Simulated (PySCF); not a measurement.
Run record: geometry optimisation, MoCpCl2(PH3), `[PH3]->[Mo+]1234([Cl])([Cl])<-[cH]5[cH]->1[cH]->2[cH-]->3[cH]->45` [quartet].

Method: PBE0-D3(BJ)/def2-SVP geometry optimisation, gas phase, def2 core potentials past Kr (PySCF 2.14.0). Start geometry: GFN2-xTB. A driver script takes a list of jobs; this job's settings line and coordinates (Å) are shown.

Command:
```bash
OMP_NUM_THREADS=1 python probes_run.py task.json out
```

Input:
```
{"job": {"xc": "PBE0", "basis": "def2-SVP", "d3": "d3bj", "grid": 1, "maxiter": 40, "shake": 0.03, "kind": "geom"}, "charge": 0, "multiplicity": 4}
Mo     0.172360     0.201790    -0.564020
C     -0.021820    -0.746810     1.487550
C     -1.018670     0.317610     1.471190
C     -0.149950     1.545910     1.337130
C      1.122830     1.227670     1.236350
C      1.272800    -0.149290     1.349000
H     -0.184610    -1.769860     1.755930
H     -1.960440     0.246690     1.731180
H     -0.686400     2.545850     1.488280
H      1.927430     1.963960     1.342930
H      2.197960    -0.695060     1.505920
Cl     1.937050     0.038420    -2.146570
Cl    -0.874660     1.955180    -2.075910
P     -0.794670    -1.308540    -2.083720
H      0.035870    -2.403170    -2.534290
H     -1.141460    -0.902210    -3.366060
H     -1.862170    -2.068730    -1.874640
```

Output:
```
step   0  E = -1524.16129414  max force = 0.170241
step   1  E = -1524.21260547  max force = 0.027371
step   2  E = -1524.21842513  max force = 0.011441
step   3  E = -1524.22173506  max force = 0.012504
step   4  E = -1524.22228285  max force = 0.007665
step   5  E = -1524.22255836  max force = 0.002766
step   6  E = -1524.22268483  max force = 0.002977
step   7  E = -1524.22282020  max force = 0.004053
step   8  E = -1524.22291656  max force = 0.003247
step   9  E = -1524.22297924  max force = 0.001111
step  10  E = -1524.22301096  max force = 0.001337
step  11  E = -1524.22302643  max force = 0.002502
step  12  E = -1524.22303320  max force = 0.003423
step  13  E = -1524.22307803  max force = 0.002277
step  14  E = -1524.22314118  max force = 0.001007
step  15  E = -1524.22316469  max force = 0.001198
step  16  E = -1524.22317948  max force = 0.000712
step  17  E = -1524.22318537  max force = 0.000269
optimisation converged
```

Energies in Eh; «max force» is the largest Cartesian gradient component in Eh/bohr.

Q: Give the first gradient maximum in eV/Å.

A: With 1 Eh/bohr = 51.422 eV/Å, 8.754 eV/Å.

Q: How much energy does the optimisation release, in kcal/mol?

A: E(step 0) − E(last step) = 0.061891 Eh, which is 38.8 kcal/mol.

Summary of the converged run: final energy -1524.22319 Eh after 17 steps; dipole 5.57 D.

Q: Where do the atoms end?

A: 0.160 Å rms from the input after alignment:
```
atom  x, y, z in Å
Mo1    0.1733    0.3443   -0.5591
C2     0.0498   -0.6719    1.5208
C3    -0.9826    0.3146    1.4673
C4    -0.3578    1.5821    1.3408
C5     1.0504    1.3888    1.3201
C6     1.3028   -0.0100    1.4393
H7    -0.0990   -1.7469    1.6199
H8    -2.0554    0.1303    1.5080
H9    -0.8716    2.5357    1.2273
H10    1.8034    2.1687    1.2146
H11    2.2831   -0.4837    1.4360
Cl12   2.0719    0.1223   -1.9710
Cl13  -1.1110    1.7467   -1.9685
P14   -0.6649   -1.5081   -2.0543
H15    0.1559   -2.6432   -2.2718
H16   -0.8783   -1.0963   -3.3902
H17   -1.8986   -2.1740   -1.8191
```

Q: Estimate the wall time. Hardware: one thread, AMD EPYC (x86_64), shared host with 64 logical CPUs at a one-minute load of 60. And the peak memory of the process?

A: About 34 min, with 1.3 GiB resident at the peak, the Python interpreter and its libraries included.
Labels such as C1 count atoms from 1, the log's own numbers from 0.
